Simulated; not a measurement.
The geometry has Td symmetry (within 0.05 Å) and had no frequency check at the DFT level, so a distortion to lower symmetry isn't ruled out.

**C26H32 nanodot `C1C2CC34CC5CC67CC8CC1(C36)C1C3(C2)CC2CC1(C8)C7C(C5)(C2)C43` (charge 0, multiplicity 1)**

The numbers are results of PBE-D3(BJ)/def2-SVP, not measurements. The basis has no diffuse functions, which the lowest empty level of such a cage needs, so the LUMO and the gap are too high for PBE and not converged with the basis.

| Property | Result |
|---|---|
| HOMO | -5.82 eV |
| dipole moment | 0.00 D |
| LUMO | 0.33 eV |
| HOMO–LUMO gap | 6.15 eV |
| vertical ionisation energy (Delta-SCF) | 7.68 eV |
| total energy | -1008.2042 Ha |

Bonded distances (Å): C1–C2 1.537, C1–C12 1.537, C1–H27 1.112, C1–H28 1.112, C2–C3 1.537, C2–C16 1.537, C2–H29 1.111, C3–C4 1.537, C3–H30 1.112, C3–H31 1.112, C4–C5 1.537, C4–C13 1.551, C4–C26 1.551, C5–C6 1.537, C5–H32 1.112, C5–H33 1.112, C6–C7 1.537, C6–C24 1.537, C6–H34 1.111, C7–C8 1.537, C7–H35 1.112, C7–H36 1.112, C8–C9 1.537, C8–C13 1.551, C8–C22 1.551, C9–C10 1.537, C9–H37 1.112, C9–H38 1.112, C10–C11 1.537, C10–C21 1.537, C10–H39 1.111, C11–C12 1.537, C11–H40 1.112, C11–H41 1.112, C12–C13 1.551, C12–C14 1.551, C13–H42 1.116, C14–C15 1.551, C14–C20 1.551, C14–H43 1.116, C15–C16 1.537, C15–C17 1.537, C15–C26 1.551, C16–H44 1.112, C16–H45 1.112, C17–C18 1.537, C17–H46 1.112, C17–H47 1.112, C18–C19 1.537, C18–C25 1.537, C18–H48 1.111, C19–C20 1.537, C19–H49 1.112, C19–H50 1.112, C20–C21 1.537, C20–C22 1.551, C21–H51 1.112, C21–H52 1.112, C22–C23 1.551, C22–H53 1.116, C23–C24 1.537, C23–C25 1.537, C23–C26 1.551, C24–H54 1.112, C24–H55 1.112, C25–H56 1.112, C25–H57 1.112, C26–H58 1.116. Bond angles (°): C2–C1–C12 110.6, C2–C1–H27 110.3, C2–C1–H28 110.3, C12–C1–H27 109.3, C12–C1–H28 109.3, H27–C1–H28 106.9, C1–C2–C3 109.3, C1–C2–C16 109.3, C1–C2–H29 109.6, C3–C2–C16 109.3, C3–C2–H29 109.6, C16–C2–H29 109.6, C2–C3–C4 110.6, C2–C3–H30 110.3, C2–C3–H31 110.3, C4–C3–H30 109.3, C4–C3–H31 109.3, H30–C3–H31 106.9, C3–C4–C5 111.3, C3–C4–C13 109.5, C3–C4–C26 109.5, C5–C4–C13 109.5, C5–C4–C26 109.5, C13–C4–C26 107.2, C4–C5–C6 110.6, C4–C5–H32 109.3, C4–C5–H33 109.3, C6–C5–H32 110.3, C6–C5–H33 110.3, H32–C5–H33 106.9, C5–C6–C7 109.3, C5–C6–C24 109.3, C5–C6–H34 109.6, C7–C6–C24 109.3, C7–C6–H34 109.6, C24–C6–H34 109.6, C6–C7–C8 110.6, C6–C7–H35 110.3, C6–C7–H36 110.3, C8–C7–H35 109.3, C8–C7–H36 109.3, H35–C7–H36 106.9, C7–C8–C9 111.3, C7–C8–C13 109.5, C7–C8–C22 109.5, C9–C8–C13 109.5, C9–C8–C22 109.5, C13–C8–C22 107.2, C8–C9–C10 110.6, C8–C9–H37 109.3, C8–C9–H38 109.3, C10–C9–H37 110.3, C10–C9–H38 110.3, H37–C9–H38 106.9, C9–C10–C11 109.3, C9–C10–C21 109.3, C9–C10–H39 109.6, C11–C10–C21 109.3, C11–C10–H39 109.6, C21–C10–H39 109.6, C10–C11–C12 110.6, C10–C11–H40 110.3, C10–C11–H41 110.3, C12–C11–H40 109.3, C12–C11–H41 109.3, H40–C11–H41 106.9, C1–C12–C11 111.3, C1–C12–C13 109.5, C1–C12–C14 109.5, C11–C12–C13 109.5, C11–C12–C14 109.5, C13–C12–C14 107.2, C4–C13–C8 110.6, C4–C13–C12 110.6, C4–C13–H42 108.4, C8–C13–C12 110.6, C8–C13–H42 108.4, C12–C13–H42 108.4, C12–C14–C15 110.6, C12–C14–C20 110.6, C12–C14–H43 108.4, C15–C14–C20 110.6, C15–C14–H43 108.4, C20–C14–H43 108.4, C14–C15–C16 109.5, C14–C15–C17 109.5, C14–C15–C26 107.2, C16–C15–C17 111.3, C16–C15–C26 109.5, C17–C15–C26 109.5, C2–C16–C15 110.6, C2–C16–H44 110.3, C2–C16–H45 110.3, C15–C16–H44 109.3, C15–C16–H45 109.3, H44–C16–H45 106.9, C15–C17–C18 110.6, C15–C17–H46 109.3, C15–C17–H47 109.3, C18–C17–H46 110.3, C18–C17–H47 110.3, H46–C17–H47 106.9, C17–C18–C19 109.3, C17–C18–C25 109.3, C17–C18–H48 109.6, C19–C18–C25 109.3, C19–C18–H48 109.6, C25–C18–H48 109.6, C18–C19–C20 110.6, C18–C19–H49 110.3, C18–C19–H50 110.3, C20–C19–H49 109.3, C20–C19–H50 109.3, H49–C19–H50 106.9, C14–C20–C19 109.5, C14–C20–C21 109.5, C14–C20–C22 107.2, C19–C20–C21 111.3, C19–C20–C22 109.5, C21–C20–C22 109.5, C10–C21–C20 110.6, C10–C21–H51 110.3, C10–C21–H52 110.3, C20–C21–H51 109.3, C20–C21–H52 109.3, H51–C21–H52 106.9, C8–C22–C20 110.6, C8–C22–C23 110.6, C8–C22–H53 108.4, C20–C22–C23 110.6, C20–C22–H53 108.4, C23–C22–H53 108.4, C22–C23–C24 109.5, C22–C23–C25 109.5, C22–C23–C26 107.2, C24–C23–C25 111.3, C24–C23–C26 109.5, C25–C23–C26 109.5, C6–C24–C23 110.6, C6–C24–H54 110.3, C6–C24–H55 110.3, C23–C24–H54 109.3, C23–C24–H55 109.3, H54–C24–H55 106.9, C18–C25–C23 110.6, C18–C25–H56 110.3, C18–C25–H57 110.3, C23–C25–H56 109.3, C23–C25–H57 109.3, H56–C25–H57 106.9, C4–C26–C15 110.6, C4–C26–C23 110.6, C4–C26–H58 108.4, C15–C26–C23 110.6, C15–C26–H58 108.4, C23–C26–H58 108.4.
Charge 0, spin multiplicity 1.
